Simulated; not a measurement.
Ionisation ladder of rhenium, from Re66+ to Re74+. Each ion is in the ground configuration listed by NIST, and IE = E(next ion) - E(this ion), with E = 0 for the bare nucleus. Method: non-relativistic Kohn-Sham, PBE, spin-polarised, spherical densities, point nucleus; open shells are filled with parallel spins first (spin-orbit coupling, left out, can overturn this in heavy ions); relativity is left out, which matters for an element this heavy; computed with a radial shooting solver on a logarithmic mesh with Libxc functionals.

species  configuration  E (hartree)  IE, Delta-SCF (eV)  -e(HOMO) (eV)     HOMO  <r> HOMO (bohr)  IE, NIST (eV)    kind  error (eV)
Re66+     [He] 2s2 2p5  -10022.1919             16224.4        16067.5  2p down           0.0704          16410  theory      -185.6
Re67+     [He] 2s2 2p4   -9425.9546             16533.6        16380.4  2p down           0.0700          16780  theory      -246.4
Re68+     [He] 2s2 2p3   -8818.3577             16953.7        16790.9    2p up           0.0695          17120  theory      -166.3
Re69+     [He] 2s2 2p2   -8195.3192             17277.3        17116.2    2p up           0.0691          19000  theory     -1722.7
Re70+     [He] 2s2 2p1   -7560.3915             17594.5        17437.4    2p up           0.0688          19420  theory     -1825.5
Re71+         [He] 2s2   -6913.8051             18033.8        17917.6       2s           0.0816          19950  theory     -1916.2
Re72+         [He] 2s1   -6251.0750             18334.0        18217.2    2s up           0.0813        20297.4  theory     -1963.4
Re73+             [He]   -5577.3146               75248          74785       1s           0.0201        81556.6  theory     -6308.9
Re74+              1s1   -2812.0148               76519          76053    1s up           0.0200        83162.4  theory     -6643.6

Reference values: NIST Atomic Spectra Database (exp. = measured, semi-emp. = semi-empirical, theory = theoretical value adopted there). The ionisation energy per charge of the ion left behind rises most, in proportion, at Re73+ ([He]), from 251.15 to 1016.9 eV. Relativity is left out here, which matters for elements this heavy. Open shells are spherical and high-spin; term and fine-structure splittings are not resolved.

Time and hardware: 9 timed runs behind this took 0.03 to 0.07 s of wall time each (median 0.05 s), on one thread (processor not recorded).
